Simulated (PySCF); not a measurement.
# Es⁷⁹⁺ (einsteinium, charge +79) across methods

[Ar] 3d2, high-spin 3F determinant. Calculation: PySCF 2.14, in an uncontracted even-tempered set (16 s from 29 bohr⁻², ratio 2.5; 13 p from 37 bohr⁻², ratio 2.5; 7 d from 37 bohr⁻², ratio 2.5; 4 f from 130 bohr⁻², ratio 2.7; 3 g from 200 bohr⁻², ratio 2.7); scalar relativity by spin-free X2C-1e.

| method | E (hartree) | mean ε 3p α (eV) | mean ε 3p β (eV) | mean ε 3d α (eV) | Σ⟨r²⟩ (bohr²) | ⟨S²⟩ |
| --- | --- | --- | --- | --- | --- | --- |
| BHandHLYP | -26150.61 | -11600.0 | -11572.0 | -10603.3 | 0.2068 | 2.000 |
| B97-3 | -26150.22 | -11574.5 | -11551.6 | -10578.7 | 0.2068 | 2.000 |
| r2SCAN | -26151.00 | -11556.7 | -11536.0 | -10561.1 | 0.2068 | 2.000 |
| UHF | -26146.24645 | -11653.2 | -11614.9 | -10652.9 | 0.2069 | 2.000 |
| PBE0 | -26150.88 | -11572.6 | -11549.8 | -10576.9 | 0.2068 | 2.000 |
| PBE | -26152.11 | -11545.0 | -11527.3 | -10551.1 | 0.2068 | 2.000 |

(1) Estimate the same row for LDA.

Spin-orbit coupling is strong in this species (close to jj coupling), so the high-spin LS determinant is a model state, not a physical level.

## Answers

(1) E (hartree) = -26132.12; mean ε 3p α (eV) = -11541.7; mean ε 3p β (eV) = -11523.6; mean ε 3d α (eV) = -10546.5; Σ⟨r²⟩ (bohr²) = 0.2069; ⟨S²⟩ = 2.000.
